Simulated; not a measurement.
The numbers below are computed, except where a source is named.
All-electron atom: V2+ in [Ar] 3d3 (the NIST ground configuration).

Code: a radial shooting solver on a logarithmic mesh with Libxc functionals. Model: Dirac Kohn-Sham, PBE, spin-unpolarised, spherical densities, finite nucleus; open shells are shared between the two j in proportion to 2j + 1; Fermi nuclear charge, rms radius 3.6002 fm.

Energy parts (hartree):
part                       energy
total                  -948.20489
kinetic                 958.40746
electron-nucleus      -2245.69012
Hartree                 383.87116
exchange-correlation    -44.79339

Orbitals (lengths in bohr, moments of r in powers of bohr; <r^-3> diverges for s and p1/2):
orbital  occ.  eigenvalue (hartree)       <r^4>  <r^-3>  <1/r>      <r>
1s1/2       2             -197.7306  0.00009069       -  22.84  0.06644
2s1/2       2             -22.74530     0.02215       -  4.813   0.3080
2p1/2       2             -19.26520     0.01719       -  4.749   0.2721
2p3/2       4             -19.00421     0.01779   304.8  4.683   0.2749
3s1/2       2              -3.18849       1.745       -  1.487   0.9487
3p1/2       2              -2.24648       2.514       -  1.361    1.010
3p3/2       4              -2.21595       2.597   35.90  1.347    1.018
3d3/2     1.2              -0.78495       11.83   2.768  1.006    1.319
3d5/2     1.8              -0.78234       11.96   2.733  1.003    1.323

The highest occupied level is 3d5/2 at -21.289 eV. Summed over all electrons, <r^2> = 16.87 bohr^2, which gives a Langevin (diamagnetic) susceptibility term of -13.4 x 10^-6 cm^3/mol. The electron density at the nucleus is 9882 e/bohr^3. For comparison, the ionisation energy in NIST's Atomic Spectra Database is 29.311 eV (measured). In exact Kohn-Sham theory the highest level is minus the ionisation energy, but local and semilocal functionals leave it too shallow, through self-interaction and a potential that decays too fast; potentials with the right tail come closer.

Beside tabulated values, note that spin-unpolarised runs miss the spin-polarisation part of the exchange energy of open shells.

Time and hardware: the run behind this took 0.08 s on one thread (processor not recorded).
